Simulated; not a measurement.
Mn13+, configuration [Ne] 3s2 (the NIST ground configuration).

All-electron calculation, scalar-relativistic Kohn-Sham, AM05, spin-polarised, spherical densities, finite nucleus; Fermi nuclear charge, rms radius 3.7057 fm. Program: a radial shooting solver on a logarithmic mesh with Libxc functionals.

Energy parts (hartree):
part                       energy
total                 -1082.90162
kinetic                1095.65033
electron-nucleus      -2402.00207
Hartree                 262.39301
exchange-correlation    -38.94288

Orbitals (lengths in bohr, moments of r in powers of bohr; <r^-3> diverges for s and p1/2):
orbital  occ.  eigenvalue (hartree)  <r^-3>      <r>       <r^4>
1s          2             -250.2222       -  0.06096  0.00006418
2s          2             -40.99030       -   0.2765     0.01398
2p          6             -36.96165   428.5   0.2435     0.01055
3s          2             -14.31554       -   0.7202      0.5096

The highest occupied level is 3s at -389.55 eV. The electron density at the nucleus is 1.33e+04 e/bohr^3 (large components only).

Cost: the run behind this took 0.08 s of wall time on one thread (processor not recorded).
